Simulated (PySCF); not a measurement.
A small calculation by hand: chemical shift, span and skew from a shielding tensor

KF, SMILES [F][K]. Atoms are numbered in the order given.

```xyz
2

K      0.0000     0.0000    -0.7119
F      0.0000     0.0000     1.5029
```

Geometry optimised at PBE-D3(BJ)/def2-TZVPD.

GIAO shieldings from KT2/pcSseg-2 (PySCF), non-relativistic, no solvent. The symmetric part of the tensor of F2 has the principal values 97.9, 97.9, 485.7 ppm. The same nucleus in CFCl3 has σ = 125.1 ppm at this level (PySCF, at its B3LYP-D3(BJ)/def2-TZVP geometry).

Q: Work out the isotropic shielding, the ¹⁹F shift against CFCl3, the span and the skew.

A: 
σ(iso) = (σ11 + σ22 + σ33)/3 = 227.2 ppm. δ = σ(ref) − σ(iso) = 125.1 − (227.2) = -102.1 ppm.
Span Ω = σ33 − σ11 = 387.8 ppm. Skew κ = 3(σ(iso) − σ22)/Ω = 1.00, an axial tensor. Tumbling of the free gas-phase molecule averages the tensor to δ. The span belongs to this isolated diatomic only: solid KF is an ionic rock-salt crystal, whose cubic fluoride sites have no shielding anisotropy, and in water the salt splits into solvated ions.
